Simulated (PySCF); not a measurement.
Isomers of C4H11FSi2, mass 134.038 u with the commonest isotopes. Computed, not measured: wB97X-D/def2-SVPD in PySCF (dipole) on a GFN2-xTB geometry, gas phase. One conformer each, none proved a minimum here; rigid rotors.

Problem. Order these by radius of gyration √(Σ m r²/M), largest first.
A. `[F:1][C@H:2]1[CH2:3][CH2:4][SiH2:5][CH2:6][SiH2:7]1` with F1–C2–C3–C4 57°, C2–C3–C4–Si5 67°, C3–C4–Si5–C6 -56°, C4–Si5–C6–Si7 45°
B. `[F:1][CH2:2]/[C:3](=[CH:4]\[SiH3:5])[CH2:6][SiH3:7]` with F1–C2–C3–C4 28°, C2–C3–C6–Si7 89°
C. `[CH2:1]=[CH:2][CH2:3][CH2:4][SiH2:5][SiH2:6][F:7]` with C1–C2–C3–C4 -116°, C2–C3–C4–Si5 179°, C3–C4–Si5–Si6 180°, C4–Si5–Si6–F7 -171°

Solution. C (2.799 Å), B (2.271 Å), A (1.910 Å).

Problem. Order these by rotational constant A, smallest first.
A. `[F:1][C@H:2]1[CH2:3][CH2:4][SiH2:5][CH2:6][SiH2:7]1` with F1–C2–C3–C4 57°, C2–C3–C4–Si5 67°, C3–C4–Si5–C6 -56°, C4–Si5–C6–Si7 45°
B. `[F:1][CH2:2]/[C:3](=[CH:4]\[SiH3:5])[CH2:6][SiH3:7]` with F1–C2–C3–C4 28°, C2–C3–C6–Si7 89°
C. `[CH2:1]=[CH:2][CH2:3][CH2:4][SiH2:5][SiH2:6][F:7]` with C1–C2–C3–C4 -116°, C2–C3–C4–Si5 179°, C3–C4–Si5–Si6 180°, C4–Si5–Si6–F7 -171°

Solution. A (2194 MHz), B (2797 MHz), C (6983 MHz).

Problem. Order these by out-of-plane moment Σ m c² = (Ia + Ib − Ic)/2, largest first.
A. `[F:1][CH2:2]/[C:3](=[CH:4]\[SiH3:5])[CH2:6][SiH3:7]` with F1–C2–C3–C4 28°, C2–C3–C6–Si7 89°
B. `[F:1][C@H:2]1[CH2:3][CH2:4][SiH2:5][CH2:6][SiH2:7]1` with F1–C2–C3–C4 57°, C2–C3–C4–Si5 67°, C3–C4–Si5–C6 -56°, C4–Si5–C6–Si7 45°
C. `[CH2:1]=[CH:2][CH2:3][CH2:4][SiH2:5][SiH2:6][F:7]` with C1–C2–C3–C4 -116°, C2–C3–C4–Si5 179°, C3–C4–Si5–Si6 180°, C4–Si5–Si6–F7 -171°

Solution. B (49.96 u·Å²), A (46.75 u·Å²), C (18.92 u·Å²).

| SMILES | point group | Ia (u·Å²) | Ib (u·Å²) | Ic (u·Å²) | κ | μa (D) | μb (D) | μc (D) |
| --- | --- | --- | --- | --- | --- | --- | --- | --- |
| FC/C(=C\[SiH3])C[SiH3] | C1 | 180.66 | 557.39 | 644.56 | -0.88 | 2.16 | 0.13 | 1.50 |
| F[C@H]1CC[SiH2]C[SiH2]1 | C1 | 230.39 | 308.65 | 439.11 | -0.07 | 0.62 | 0.14 | 1.07 |
| C=CCC[SiH2][SiH2]F | C1 | 72.38 | 996.42 | 1030.97 | -0.99 | 1.99 | 0.86 | 0.18 |

Run times: 3 timed runs behind this (TDDFT wB97X-D/def2-SVPD; inputs of 18 atoms) needed 63 s to 1.9 min of wall time each, on one thread of Arm Neoverse N1 or Intel Xeon Platinum 8488C. The hosts were shared, so the times are rough.
